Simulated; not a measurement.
Values are calculated unless marked as measured or tabulated.
Species: Fm I. Configuration: [Rn] 5f12 7s2.

Code: a radial shooting solver on a logarithmic mesh with Libxc functionals. Model: scalar-relativistic Kohn-Sham, LDA (Slater exchange, VWN5 correlation), spin-unpolarised, spherical densities, finite nucleus; Fermi nuclear charge, rms radius 5.89 fm (estimated from 0.836 A^(1/3) + 0.57 fm); hard spherical wall at 20 bohr.

Energy parts (hartree):
part                       energy
total                 -34676.1726
kinetic                42350.8487
electron-nucleus      -89257.0039
Hartree                12763.9978
exchange-correlation    -534.0152

Orbitals (lengths in bohr, moments of r in powers of bohr; <r^-3> diverges for s and p1/2):
| orbital | occ. | eigenvalue (hartree) | <r^-3> | <r> | <r^4> | <r^2> |
|---|---|---|---|---|---|---|
| 1s | 2 | -5235.193 | - | 0.01201 | 1.242e-07 | 0.0002052 |
| 2s | 2 | -1011.687 | - | 0.05035 | 0.00001627 | 0.003030 |
| 2p | 6 | -813.6834 | 68270 | 0.04812 | 0.00001626 | 0.002845 |
| 3s | 2 | -262.0257 | - | 0.1302 | 0.0005721 | 0.01945 |
| 3p | 6 | -208.0935 | 17120 | 0.1364 | 0.0007316 | 0.02162 |
| 3d | 10 | -167.0916 | 1750 | 0.1247 | 0.0005721 | 0.01815 |
| 4s | 2 | -69.80149 | - | 0.2796 | 0.01109 | 0.08821 |
| 4p | 6 | -52.24187 | 4704 | 0.3049 | 0.01615 | 0.1055 |
| 4d | 10 | -36.63337 | 445.3 | 0.3150 | 0.01981 | 0.1140 |
| 4f | 14 | -20.83505 | 102.8 | 0.3047 | 0.02009 | 0.1078 |
| 5s | 2 | -16.02412 | - | 0.5664 | 0.1796 | 0.3587 |
| 5p | 6 | -10.36917 | 1223 | 0.6430 | 0.3064 | 0.4641 |
| 5d | 10 | -5.01887 | 97.05 | 0.7432 | 0.5925 | 0.6274 |
| 5f | 12 | -0.19017 | 11.33 | 1.125 | 6.676 | 1.598 |
| 6s | 2 | -2.20836 | - | 1.252 | 4.472 | 1.755 |
| 6p | 6 | -0.92484 | 176.1 | 1.611 | 13.45 | 2.941 |
| 6d | 0 | -0.02511 | 2.643 | 3.990 | 1031 | 20.55 |
| 6f | 0 | 0.05114 | 0.003272 | 12.76 | 34540 | 171.2 |
| 7s | 2 | -0.15598 | - | 3.803 | 438.9 | 16.49 |
| 7p | 0 | -0.03269 | 7.534 | 6.136 | 3164 | 43.45 |

The highest occupied level is 7s at -4.244 eV. The pressure on the wall is 1.55e-07 GPa. The density falls to 0.001 e/bohr^3 at r = 4.99 bohr. Summed over all electrons, <r^2> = 86.93 bohr^2, which gives a Langevin (diamagnetic) susceptibility term of -68.8 x 10^-6 cm^3/mol.

Cost: the run behind this took 0.28 s (wall time) on one thread (processor not recorded).
